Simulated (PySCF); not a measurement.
In(H)2(F)(HOMe) (CH₆FInO), SMILES CO.[F][InH2] (of its parts, which are bonded in the computed structure), neutral, multiplicity 1.

The structure is a stationary point at r2SCAN-D4/def2-SVP. The def2 effective core potentials stand for the cores of In; spin–orbit coupling is left out.

Calculation: PySCF 2.14.0 with IEF-PCM-B3LYP/def2-SVP.

The values are the electrostatic part of the solvation free energy, E(continuum) − E(gas) at the gas-phase geometry, in a cavity of scaled van der Waals radii (PySCF's table); cavitation and dispersion terms are not included. A continuum can't describe solvent molecules that bind to the metal. In vacuum the orbital gap is 7.24 eV. The dipole moment in vacuum is 2.83 D.

```json
[
 {"solvent": "water", "ε": "78.36", "ΔG(elec) (kcal/mol)": "___", "dipole (D)": "___", "gap (eV)": "___"},
 {"solvent": "diethylether", "ε": "4.24", "ΔG(elec) (kcal/mol)": "-4.5", "dipole (D)": "3.17", "gap (eV)": "7.40"},
 {"solvent": "1-octanol", "ε": "9.86", "ΔG(elec) (kcal/mol)": "-5.7", "dipole (D)": "3.25", "gap (eV)": "7.44"}
]
```

Problem. Complete the blanks. (Estimate from the structure and the level; the computed values follow.)

Solution. 
- water, ΔG(elec) (kcal/mol): -6.5
- water, dipole (D): 3.32
- water, gap (eV): 7.47
